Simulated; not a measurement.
Series AsH2X: PBE-D4/def2-SVP single points on relaxed structures, gas phase. Binding counts from free atoms in the multiplicity of their measured ground term, without zero-point energy. The structures are stationary points that may keep the symmetry of their start.

| species | atoms | state | geometry | HOMO (eV) | LUMO (eV) | gap (eV) | binding per atom (eV) | point group (within 0.1 Å) |
| --- | --- | --- | --- | --- | --- | --- | --- | --- |
| AsH2(NMe2) (C2H8AsN) | 12 | singlet | B3LYP-D4/def2-SVP | -4.89 | -0.54 | 4.36 | 3.59 | C1 |
| AsH2(SiMe3) (C3H11AsSi) | 16 | singlet | PBE-D4/def2-SVP | -5.85 | -0.07 | 5.77 | 3.70 | Cs |

Task: Estimate the rows for AsH2(tBu) (C4H11As) (singlet, PBE-D4/def2-SVP geometry).

Result: 
```
            species  atoms    state         geometry  HOMO (eV)  LUMO (eV)  gap (eV)  binding per atom (eV)  point group (within 0.1 Å)
AsH2(tBu) (C4H11As)     16  singlet  PBE-D4/def2-SVP      -5.88      -0.35      5.52                   3.88                          Cs
```

The gap (eV) runs from 4.36 (AsH2(NMe2)) to 5.77 (AsH2(SiMe3)).

Timing: 9 of the runs behind this (inputs of 12 to 16 atoms) took 1.7 to 16 s of wall time each (median 6.5 s), on 2 to 4 threads of various AMD EPYC, Arm Neoverse and Intel Xeon processors. The hosts were shared, so the times are rough. The program was a development build.
